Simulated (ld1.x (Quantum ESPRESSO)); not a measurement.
# Pseudopotential generation for francium (Fr): TM, PBEsol, fully relativistic.

ld1.x (Quantum ESPRESSO) 7.5 input, shortened:

```
&input
   title='Fr', zed=87., rel=2, dft='PBESOL', iswitch=3,
   config='[Rn] 6d0 7s0.5 7p0', rel_dist='average'
 /
 &inputp
   pseudotype=2, tm=.true., lloc=2,
   nlcc=.true., new_core_ps=.true.
 /
3
7S  1  0   0.50   0.00  3.40  3.40  0.0
6P  2  1   6.00   0.00  2.35  2.35  0.0
6D  3  2   0.00   0.00  4.00  4.00  0.0
 &test
   configts(1)='6p6 6d0 7s0.5 7p0'
 /
```

Open shells are filled in proportion to 2j + 1 (rel_dist='average').

All-electron outer shells of the reference configuration (PBEsol, scalar-relativistic, ld1.x):

| shell | level (eV) | outermost node (bohr) | outermost maximum (bohr) |
| --- | --- | --- | --- |
| 6s | -31.01 | 0.88 | 1.58 |
| 6p | -14.70 | 1.01 | 1.93 |
| 7s | -3.94 | 2.11 | 4.30 |
| 6d | -1.94 | 1.28 | 3.52 |
| 7p | -1.93 | 2.76 | 6.26 |

(1) Estimate the cutoffs (Ry, on a coarse ladder) from which the occupation-weighted sum of valence levels, in a spherical-Bessel basis at the reference potential, stays within 10 and 1 mRy of its value at 400 Ry.

(2) Does the potential have ghost states?

(3) Which valence shell sets the plane-wave cutoff?

Results:

(1) 18 Ry and 35 Ry.

(2) Ghost state, extra bound levels that the all-electron valence spectrum of the same l lacks: s at -4.5 eV. A true bound ghost makes a file unfit for plane-wave use.

(3) 6p: its level needs 25 Ry to come within 1 mRy, against 8 Ry for 7s.

Its largest configuration-test error is +2.5 meV (6p6 6d0 7s0 7p1). 3 of 6 tests not solved or not reliable. Not counted: 6p6 6d0 7s1 7p0 (solver errors, printed error -1.4 eV); 6p5 6d0 7s1 7p0 (solver errors, printed error -2.3 eV); 6p6 6d0.5 7s0.5 7p0 (pseudo-atom not self-consistent, printed error +459 meV).

The run behind this needed 2.5 s (wall time) on one thread (processor not recorded).
